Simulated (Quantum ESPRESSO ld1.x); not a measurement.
Results of a calculation; reference values are marked as such.
Species: Am93+. Configuration: [He].

Code: ld1.x of Quantum ESPRESSO 7.5. Model: non-relativistic Kohn-Sham, LDA (Slater exchange, Perdew-Wang correlation), spin-polarised, spherical densities, point nucleus, Perdew-Zunger self-interaction correction; relativity is left out, which matters for an element this heavy.

Energy parts (hartree):
| part | energy |
|---|---|
| total | -8965.9060 |
| kinetic | 8965.7669 |
| electron-nucleus | -17990.6555 |
| Hartree | 118.3062 |
| exchange-correlation | -59.3237 |

Orbitals (lengths in bohr, moments of r in powers of bohr; <r^-3> diverges for s and p1/2; r(max) is where P^2 peaks):
| orbital | occ. | eigenvalue (hartree) | <r^-3> | r(max) | <r> |
|---|---|---|---|---|---|
| 1s | 2 | -4453.38 | - | 0.01055 | 0.01585 |

The highest occupied level is 1s at -121183 eV. Summed over all electrons, <r^2> = 0.0006704 bohr^2, which gives a Langevin (diamagnetic) susceptibility term of -0.000531 x 10^-6 cm^3/mol. For comparison, the ionisation energy in NIST's Atomic Spectra Database is 139770 eV (theoretical). In exact Kohn-Sham theory the highest level is minus the ionisation energy; the functional's error, spin-orbit coupling or QED terms that a run lacks, the filling of open shells and the uncertainty of a tabulated value can all part the two.

Timing: the run behind this took 0.84 s of wall time on one thread (processor not recorded).
